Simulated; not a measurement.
```yaml
crystal:
  periodic: [false, false, false]
  atoms:
    - {symbol: C, position_ang: [-0.296196, 0.846612, 0.320450]}
    - {symbol: Ga, position_ang: [0.325902, -0.722788, -0.282375]}
    - {symbol: Cl, position_ang: [2.258191, -1.073886, -0.455571]}
    - {symbol: I, position_ang: [-1.019807, -2.461942, -0.895823]}
    - {symbol: H, position_ang: [-0.987132, 1.201045, -0.315235]}
    - {symbol: H, position_ang: [-0.733898, 0.705272, 1.213293]}
    - {symbol: H, position_ang: [0.452940, 1.505678, 0.415252]}
basis:
  gaussian: {orbitals: x2c-TZVPPall, fitting: {mean_field: def2-universal-jkfit}}
magnetization: {spin_polarized: true, initial_magnetization: 1}
hamiltonian: {xc: {name: wPBEh}}
scf: {lower_state_search: full}
```

```sh
$ dft run in.yaml --threads 2 --pin off --events-out ev --progress --plain --max-ram 20480MiB --backend cpu
```

It prints (some lines left out):

```
Error: a molecule whose nuclei and cores have a total charge of 110 cannot have a net charge of 0 together with 1 unpaired electrons
```

Q: What is wrong with this run?

A: The number of unpaired electrons doesn't fit the electron count. The input was rejected before any iteration.
